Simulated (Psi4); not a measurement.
Interaction energy of C4H12O3Si ··· H3N (SMILES CO[Si](C)(OC)OC and N). Monomers: optimised at B3LYP-D3(BJ) (def2-SVP and def2-TZVP), held rigid. Orientation: lowest of the rigid-body minima from ten starts at GFN2-xTB. R is the distance of the centres of mass, along which the second monomer moves.

Levels: PBE/def2-TZVP, counterpoise-corrected (Psi4); PBE-D3(BJ)/def2-TZVP, counterpoise-corrected (Psi4); wB97X-D/def2-TZVP, counterpoise-corrected (Psi4).

Interaction energies in kJ/mol; the last columns give the difference from wB97X-D:

| R / Å | PBE/def2-TZVP | PBE-D3(BJ)/def2-TZVP | wB97X-D/def2-TZVP | PBE/def2-TZVP − wB97X-D/def2-TZVP | PBE-D3(BJ)/def2-TZVP − wB97X-D/def2-TZVP |
|---|---|---|---|---|---|
| 3.16 | 8.48 | -2.19 | -3.07 | 11.55 | 0.88 |
| 3.32 | 0.75 | -8.89 | -9.98 | 10.73 | 1.10 |
| 3.53 | -4.02 | -12.32 | -13.15 | 9.13 | 0.83 |
| 3.69 | -5.40 | -12.72 | -13.19 | 7.78 | 0.46 |
| 3.95 | -5.72 | -11.58 | -11.48 | 5.76 | -0.10 |
| 4.20 | -5.13 | -9.77 | -9.36 | 4.23 | -0.41 |
| 4.53 | -4.09 | -7.43 | -6.95 | 2.86 | -0.48 |
| 5.05 | -2.72 | -4.67 | -4.41 | 1.69 | -0.26 |
| 5.74 | -1.59 | -2.55 | -2.51 | 0.91 | -0.05 |
| 6.74 | -0.84 | -1.21 | -1.28 | 0.44 | 0.07 |
| 8.07 | -0.46 | -0.59 | -0.65 | 0.18 | 0.06 |

PBE/def2-TZVP is furthest from wB97X-D/def2-TZVP at 3.16 (11.55 kJ/mol, above); its mean absolute difference over the points is 5.02 kJ/mol.

PBE-D3(BJ)/def2-TZVP is furthest from wB97X-D/def2-TZVP at 3.32 (1.10 kJ/mol, above); its mean absolute difference over the points is 0.43 kJ/mol.
